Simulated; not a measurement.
Reaction (substitution at a C–C bond): `C=COCCO` + `BN` → `BNCOC=C` + CH₃OH

Program: an electronic-structure code. Geometries: PBE0-D4/def2-TZVP. ΔE: electronic, gas phase. CCSD(T)/CBS adds triple-zeta CCSD(T) − MP2 to the extrapolated MP2 energy (def2 sets, frozen cores). This one scheme is used for every species. One conformer a species, not always the lowest.

`C=COCCO`:

Z-matrix (Å, degrees):
```
C
C 1 1.506
O 1 1.416 2 107.0
H 1 1.097 2 110.5 3 -119.2
H 1 1.097 2 110.8 3 120.0
O 2 1.406 1 112.2 3 62.9
H 2 1.092 1 109.1 3 -178.7
H 2 1.099 1 109.2 3 -61.0
C 3 1.346 1 117.1 2 -177.8
H 6 0.962 2 107.2 1 -55.1
C 9 1.329 3 127.9 1 -1.1
H 9 1.085 3 110.2 1 179.1
H 11 1.081 9 118.6 3 -179.9
H 11 1.081 9 123.6 3 0.1
```

`BN`:

```xyz
6

B    -0.273    0.161    0.604
N     0.281   -0.166   -0.622
H    -0.891    1.182    0.709
H    -0.121   -0.585    1.528
H     0.811   -1.006   -0.781
H     0.192    0.414   -1.439
```

`BNCOC=C`:

```xyz
14

B     0.150    1.072   -2.488
N     0.409    1.214   -1.131
C     0.378    0.174   -0.163
O    -0.744    0.369    0.678
C    -0.895   -0.510    1.685
C    -0.141   -1.566    1.973
H    -0.103   -0.018   -2.911
H     0.200    2.039   -3.188
H     0.611    2.124   -0.745
H     1.282    0.176    0.459
H     0.298   -0.789   -0.678
H    -1.762   -0.248    2.282
H    -0.406   -2.173    2.828
H     0.726   -1.864    1.399
```

CH₃OH:

Cartesian coordinates in Å:
```
C -0.197 0.238 0.177
O 0.397 -1.011 -0.091
H -0.775 0.127 1.095
H -0.881 0.556 -0.619
H 0.547 1.029 0.337
H 0.910 -0.938 -0.898
```

| species | CCSD(T)/CBS(def2) energy (Eh) |
| --- | --- |
| `C=COCCO` | -307.32941 |
| `BN` | -81.93499 |
| `BNCOC=C` | -273.63415 |
| CH₃OH | -115.61712 |

**Question.** Work out ΔE.

**Answer.** ΔE = (-273.63415) + (-115.61712) − (-307.32941) − (-81.93499) = 0.01313 Eh = +0.36 eV.

Largest T1 diagnostic among the species: 0.013.

In def2-TZVPP, CCSD(T) changes the Hartree–Fock value by +0.03 eV (the triples alone add +0.00 eV) and MP2 changes it by +0.04 eV.

Wall-clock times of runs on species here (6 to 14 atoms): PBE0-D4/def2-TZVPP single point (4 runs), 0.65 to 2.5 s each on 2 to 4 threads, plus one NVIDIA H100 GPU for one of the runs; CCSD(T)/def2-TZVPP single point (4 runs), 2.1 s to 7.6 min each on 2 to 4 threads, plus one NVIDIA H100 GPU for one of the runs; PBE0-D4/def2-TZVP relaxation (4 runs), 3.3 to 20 s each on 2 to 4 threads, plus one NVIDIA H100 GPU for one of the runs; PBE0-D4/def2-TZVP vibrational analysis (2 runs), 9 to 29 s each on 2 threads. They ran on AMD EPYC 7R13 or Intel Xeon Platinum 8488C (where recorded). Some hosts and some GPUs were shared, and the program was a development build.
